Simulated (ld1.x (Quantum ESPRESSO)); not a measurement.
## Building the PAW potential for Zr (LDA (PZ), scalar-relativistic).

```json
{
  "Element": "zirconium (Zr)",
  "Generator": "ld1.x (Quantum ESPRESSO) 7.5",
  "Type": "PAW",
  "Functional": "LDA (PZ)",
  "Relativity": "scalar-relativistic",
  "Frozen core": "[Kr]",
  "Valence charge": "4",
  "Reference configuration": "4d2 5s2 5p0",
  "Partial waves": "5s (bound): rcut 2.05, rcutus 2.40 bohr; 5s channel at 0.2 Ry: rcut 2.05, rcutus 2.40 bohr; 5p (bound, empty): rcut 4.40, rcutus 4.75 bohr; 5p channel at 2 Ry: rcut 4.40, rcutus 4.75 bohr; 4d (bound): rcut 1.90, rcutus 2.45 bohr; 4d channel at 1.45 Ry: rcut 1.90, rcutus 2.45 bohr",
  "Local potential": "all-electron potential smoothed inside 4.50 bohr (lloc = -1)",
  "Core correction": "Bessel-smoothed model core inside 2.40 bohr",
  "Augmentation charge": "BESSEL, radius 2.05 bohr"
}
```

(1) Does the generator finish with these settings?

Results:

(1) No. ld1.x (Quantum ESPRESSO) 7.5 stopped with "run_pseudo: Errors in PS-KS equation": the pseudo-atom solver did not find the valence states with the expected number of nodes, which is the usual sign of a ghost state. Before that it printed "Warning: n=1, l=0 expected 0 nodes, found 1".

Timing: the calculation behind this lasted 0.65 s of wall time on one thread (processor not recorded).
